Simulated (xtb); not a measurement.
ClCrO₂, charge +1, quintet, geometry from GFN2-xTB of the parent state (such geometries of metal compounds can be far from the true shape) (the quintet was set by hand and is probably an excited state: the cation is formally Cr(VI), d⁰, for which a closed-shell singlet is expected).

The xtb input:
```
$ xtb mol.xyz --gfn 2 --chrg 1 --uhf 4 --json

# file mol.xyz
4

Cr     0.30551309    -0.01734383     0.39439997
O      1.49897309    -0.68849015    -0.32476441
O     -0.54284806    -0.99267836     1.24350979
Cl    -0.88125379     0.81562353    -0.98915073
```

Task: Give the partial charges in atom order at the level GFN2-xTB run with xtb.

Result: Cr1 0.75, O2 -0.10, O3 -0.10, Cl4 0.46

Task: What total energy does GFN2-xTB give?

Result: -13.9684 Eh
